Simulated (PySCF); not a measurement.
# Two-component Hartree-Fock for Lr(63+) (lawrencium, charge +63)

Start: [Kr] 4d4; 4d3/2 filled at m_j = -3/2, -1/2, +1/2, +3/2. Calculated with PySCF 2.14 in an uncontracted even-tempered set (15 s from 12 bohr⁻², ratio 2.8; 14 p from 15 bohr⁻², ratio 2.8; 9 d from 15 bohr⁻², ratio 2.8; 3 f from 57 bohr⁻², ratio 3): generalised Hartree-Fock with the X2C-1e Hamiltonian and a Gaussian nucleus; one run each with spin-orbit coupling (SO) switched off, then screened by Boettger's factors.

```json
{"spinor shell": "1s1/2", "electrons": "2", "ε, spin-free (eV)": "-157833.2", "ε, screened SO (eV)": "-157653.7", "weight of nominal j (screened SO)": "1.000", "rms radius, screened SO (bohr)": "0.0127"}
{"spinor shell": "2s1/2", "electrons": "2", "ε, spin-free (eV)": "-34100.6", "ε, screened SO (eV)": "-34037.1", "weight of nominal j (screened SO)": "1.000", "rms radius, screened SO (bohr)": "0.0516"}
{"spinor shell": "2p1/2", "electrons": "2", "ε, spin-free (eV)": "-27907.7", "ε, screened SO (eV)": "-33069.4", "weight of nominal j (screened SO)": "1.000", "rms radius, screened SO (bohr)": "0.0427"}
{"spinor shell": "2p3/2", "electrons": "4", "ε, spin-free (eV)": "-27907.7", "ε, screened SO (eV)": "-26237.7", "weight of nominal j (screened SO)": "1.000", "rms radius, screened SO (bohr)": "0.0538"}
{"spinor shell": "3s1/2", "electrons": "2", "ε, spin-free (eV)": "-11664.1", "ε, screened SO (eV)": "-11639.2", "weight of nominal j (screened SO)": "1.000", "rms radius, screened SO (bohr)": "0.131"}
{"spinor shell": "3p1/2", "electrons": "2", "ε, spin-free (eV)": "-9949.8", "ε, screened SO (eV)": "-11206.5", "weight of nominal j (screened SO)": "1.000", "rms radius, screened SO (bohr)": "0.124"}
{"spinor shell": "3p3/2", "electrons": "4", "ε, spin-free (eV)": "-9949.8", "ε, screened SO (eV)": "-9519.2", "weight of nominal j (screened SO)": "1.000", "rms radius, screened SO (bohr)": "0.145"}
{"spinor shell": "3d3/2", "electrons": "4", "ε, spin-free (eV)": "-8701.9", "ε, screened SO (eV)": "-8887.9", "weight of nominal j (screened SO)": "1.000", "rms radius, screened SO (bohr)": "0.124"}
{"spinor shell": "4s1/2", "electrons": "2", "ε, spin-free (eV)": "-5392.7", "ε, screened SO (eV)": "-5382.9", "weight of nominal j (screened SO)": "1.000", "rms radius, screened SO (bohr)": "0.275"}
{"spinor shell": "4p1/2", "electrons": "2", "ε, spin-free (eV)": "-4776.5", "ε, screened SO (eV)": "-5210.7", "weight of nominal j (screened SO)": "1.000", "rms radius, screened SO (bohr)": "0.268"}
{"spinor shell": "4p3/2", "electrons": "4", "ε, spin-free (eV)": "-4776.5", "ε, screened SO (eV)": "-4623.4", "weight of nominal j (screened SO)": "1.000", "rms radius, screened SO (bohr)": "0.301"}
{"spinor shell": "4d3/2", "electrons": "4", "ε, spin-free (eV)": "-4309.8", "ε, screened SO (eV)": "-4362.7", "weight of nominal j (screened SO)": "1.000", "rms radius, screened SO (bohr)": "0.284"}
```

(1) Where does 3d5/2 lie, and what is the 3d spin-orbit splitting (screened SO)?

| quantity | spin-free | screened SO |
| --- | --- | --- |
| E (hartree) | -34179.87161 | -34381.45021 |
| M_J | 0 | 0 |
| ⟨J²⟩ | 4.000 | 0.000 |
| ⟨L²⟩ | 6.000 | 2.784 |
| ⟨S²⟩ | 6.000 | 2.784 |

Breit and QED terms are absent; they matter most for the inner s and p1/2 levels.

Densities and radii are taken from the X2C orbitals without a picture-change correction, which distorts them close to the nucleus.

Without spin-orbit coupling the j labels of p, d and f shells carry no meaning; the spin-free column gives the mean over the occupied spinors of each nl shell, and its ⟨J²⟩ belongs to a mixture of degenerate components.

Results:

(1) At -8556.8 eV, 331.08 eV above 3d3/2.

Cost: of two timed runs behind this, the shorter took 10 s of wall time and the longer 21 s, on one thread of Arm Neoverse N1. The hosts were shared with other jobs. Work shared with other runs, such as the integrals, isn't counted.
